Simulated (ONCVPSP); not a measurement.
## V: ONCV pseudisation with PBE, scalar-relativistic reference atom.

vanadium (V), optimised norm-conserving Vanderbilt (ONCV), made with ONCVPSP 4.0.1 (PBE, scalar-relativistic). Core [Ar], reference 3d3 (charge +2). Waves: s scattering state at 0.1 Ha: rc 1.45 bohr, ncon 4, nbas 7, qcut 5.9 1/bohr, 2 projectors, debl 1.6 Ha; p scattering state at 0.28 Ha: rc 1.55 bohr, ncon 3, nbas 6, qcut 5.7 1/bohr, 2 projectors, debl 0.7 Ha; 3d: rc 1.75 bohr, ncon 3, nbas 8, qcut 7.3 1/bohr, 2 projectors, debl 2.3 Ha. Local part: polynomial inside 1.30 bohr (lpopt 5, dvloc0 4 Ha). Core correction: polynomial model core, fcfact 0.45.

All-electron outer shells of the reference configuration (PBE, scalar-relativistic, ld1.x):

| shell | level (eV) | outermost node (bohr) | outermost maximum (bohr) |
| --- | --- | --- | --- |
| 3d | -21.32 | – | 0.88 |

Q: Does this generation succeed?

A: No. ONCVPSP 4.0.1 stopped with "optimize: ERROR ps0norm > uunorm, code will stop": the continuity conditions at rc already need more norm inside rc than the all-electron wave has, so norm conservation cannot be met. It happened in the s channel.

Timing: the ONCVPSP run behind this lasted 0.4 s of wall time on one thread (processor not recorded).
